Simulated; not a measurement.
Consider the cleavage of the Si–Al bond: `[CH3][AlH][SiH2][SeH]` + H₂S → `S[SiH2][SeH]` + `[CH3][AlH2]`.

Computed with an electronic-structure code on PBE0-D4/def2-TZVP structures; ΔE is electronic, products minus reactants. CBS: MP2 limit from def2 TZ/QZ plus the TZ coupled-cluster correction, frozen cores. This one scheme is used for every species. Functionals use def2-TZVPP. For Se outer-core shells are correlated without core-valence functions, which leaves a few kJ/mol of doubt a bond. Scalar relativity is left out up to krypton. Each species was taken in one conformer, which may not be the lowest.

```csv
species,r2SCANh energy (Eh)
`[CH3][AlH][SiH2][SeH]`,-2975.74309
H₂S,-399.37239
`S[SiH2][SeH]`,-3091.64755
`[CH3][AlH2]`,-283.48654
```

Work out ΔE.

ΔE = (-3091.64755) + (-283.48654) − (-2975.74309) − (-399.37239) = -0.01861 Eh = -11.7 kcal/mol. CCSD(T)/CBS gives -11.6 kcal/mol.

Largest T1 diagnostic among the species: 0.010.

From PBE to PBE0 (25 % exact exchange), in def2-TZVPP and without D4, ΔE moves by −0.8 kcal/mol. Leaving LDA and LC-ωPBE aside and taking each functional with its dispersion term where it has one, the values, not all of them listed here, spread over 4.7 kcal/mol, from B97M-V to PBE-D4.

Wall times of runs on species here (3 to 11 atoms): PBE-D4/def2-TZVPP single point (4 runs), 0.2 to 3 s each; PBE0-D4/def2-TZVP vibrational analysis (4 runs), 2.9 s to 2.5 min each. They ran on 2 to 4 threads of Arm Neoverse V1 (where recorded). Some hosts were shared, and the program was a development build.
